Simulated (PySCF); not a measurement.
A geometry optimisation on `N#CC1=CC=CB1`.

Computed with BHandHLYP/cc-pVDZ geometry optimisation, gas phase (PySCF 2.14.0). Start geometry: GFN2-xTB. A driver script takes a list of jobs; this job's settings line and coordinates (Å) are shown.

Input:
```
{"job": {"xc": "BHandHLYP", "basis": "cc-pVDZ", "grid": 1, "kind": "geom"}, "charge": 0, "multiplicity": 1}
N      3.426361     0.289338    -0.203910
C      2.283500     0.181750    -0.137251
C      0.891529     0.088161    -0.053153
C      0.197681    -1.068350    -0.092197
C     -1.253442    -0.821818     0.020020
C     -1.526872     0.485780     0.133868
B     -0.167413     1.268572     0.100738
H      0.610278    -2.059937    -0.191804
H     -1.961895    -1.634861     0.006005
H     -2.531970     0.862914     0.225781
H      0.037668     2.411122     0.165939
```

Output:
```
step   0  E = -272.31839342  max force = 0.021743
step   1  E = -272.31997575  max force = 0.003988
step   2  E = -272.32000538  max force = 0.003633
step   3  E = -272.32004897  max force = 0.003431
step   4  E = -272.32007260  max force = 0.001614
step   5  E = -272.32009254  max force = 0.000948
step   6  E = -272.32010241  max force = 0.000220
optimisation converged
```

Energies in Eh; «max force» is the largest Cartesian gradient component in Eh/bohr.

Task: Give the first gradient maximum in eV/Å.

Result: With 1 Eh/bohr = 51.422 eV/Å, 1.118 eV/Å.

Summary of the converged run: final energy -272.32010 Eh after 6 steps; dipole 4.86 D.

Time: 27 s wall; peak memory 0.54 GiB. Hardware: one thread, Arm Neoverse V1 (aarch64), on a shared host.
Labels such as C1 count atoms from 1, the log's own numbers from 0.
